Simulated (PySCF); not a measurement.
Intended: CH4OSTe, singlet, at a GFN2-xTB geometry (all electrons, no relativity), PySCF with CASSCF(2,3)/STO-3G.

Here is a job for PySCF.
```python
from pyscf import gto, scf, mcscf
import numpy

mol = gto.Mole()
mol.atom = '''
    Te   -0.38134354    0.53201120   -0.13253939
    O    -0.75099569   -1.01520811    1.07814448
    C    -0.82614879   -2.31388623    0.55152897
    H     0.10137437   -2.60125315    0.04941061
    H    -0.98251472   -2.97209388    1.40737403
    H    -1.66167071   -2.42782801   -0.14302893
    S     1.93381538    0.10462128   -0.43929666
    H     2.39648708    0.66763440    0.67270937
'''
mol.basis = 'sto-3g'
mol.verbose = 3
mol.build()

mf = scf.RHF(mol)
mf.kernel()
mc = mcscf.CASSCF(mf, 51, 2)
mc.fix_spin_(ss=0.0)
mc.kernel()
occ = numpy.linalg.eigvalsh(mc.fcisolver.make_rdm1(mc.ci, mc.ncas, mc.nelecas))[::-1]
ss = mc.fcisolver.spin_square(mc.ci, mc.ncas, mc.nelecas)[0]
print('natural occupations', occ.round(4), ' <S^2>', round(ss, 4))
```

Output, abridged:

```
converged SCF energy = -7053.86519907683
Traceback (most recent call last):
  File "input.py", line 23, in <module>
  File "site-packages/pyscf/mcscf/mc1step.py", line 870, in kernel
  File "site-packages/pyscf/mcscf/casci.py", line 878, in check_sanity
AssertionError
```

**Question.** Why isn't this the intended calculation, and what should change?

**Answer.** The active space reaches past the basis. The run stops with an error: `AssertionError`. Mend: 3 orbitals.
```diff
 mf.kernel()
-mc = mcscf.CASSCF(mf, 51, 2)
+mc = mcscf.CASSCF(mf, 3, 2)
 mc.fix_spin_(ss=0.0)
```
The mended run converges to -7053.89222 Eh.
